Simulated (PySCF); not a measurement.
**Relativistic effects on the NMR shieldings of In(NCMe)Me3 (CC#[N]->[In]([CH3])([CH3])[CH3], C$_{5}$H$_{12}$InN)**

Bonds: In1-N2, In1-C8, In1-C12, In1-C16, N2-C3, C3-C4. C4 carries H5, H6, H7; C8 carries H9, H10, H11; C12 carries H13, H14, H15; C16 carries H17, H18, H19.

Level of theory for the GIAO shieldings: PBE0/pcSseg-1 (x2c-TZVPall-2c with s functions decontracted on In), isolated molecule, finite nuclei, structure from PBE0-D3(BJ)/def2-SVP (PySCF 2.14.0).

Equivalent atoms are averaged.

Isotropic shieldings, scalar-relativistic X2C:
```json
{"atoms": "In1", "σ (ppm)": "2598"}
{"atoms": "N2", "σ (ppm)": "-5.5"}
{"atoms": "C3", "σ (ppm)": "61.3"}
{"atoms": "C4", "σ (ppm)": "182.9"}
{"atoms": "C8/C12/C16", "σ (ppm)": "194.9"}
{"atoms": "H5/H6/H7", "σ (ppm)": "29.28"}
{"atoms": "H9/H10/H11/H13/H14/H15/H17/H18/H19", "σ (ppm)": "31.62"}
```

(1) Give the shieldings of the two-component calculation and the changes.

(2) How much does spin–orbit coupling lower the total energy, and what happens to the HOMO–LUMO gap?

Results:

(1) 
| atoms | place against the nearest atom past Zn | spin change | σ, full (ppm) |
| --- | --- | --- | --- |
| In1 | itself | +792 | 3390 |
| N2 | bonded | +6.0 | 0.5 |
| C3 | 2 bonds away | +0.5 | 61.8 |
| C4 | 3 bonds away | +0.5 | 183.4 |
| C8/C12/C16 | bonded | -4.1 | 190.8 |
| H5/H6/H7 | 4 bonds away | +0.01 | 29.29 |
| H9/H10/H11/H13/H14/H15/H17/H18/H19 | 2 bonds away | -0.05 | 31.56 |

Spin change: spin–orbit X2C less spin-free X2C; at a heavy nucleus it also holds the spin-dependent field terms, which shield all compounds of the element alike (a few ppm at F already). Among H and C the largest spin change is at C8/C12/C16 (bonded): deshielded by 4.1 ppm, so its chemical shift rises against a spin-free estimate.

(2) With screened-nuclear spin–orbit coupling the energy falls by 19.7 eV, nearly all of it in the cores of the heavy atoms; the gap goes from 6.09 to 6.04 eV.

Timing: of two timed runs behind this (inputs of 19 atoms), the shorter needed 1.8 min of wall time and the longer 4.9 min, on one thread of Arm Neoverse V2. The hosts were shared with other jobs, which can slow a run.
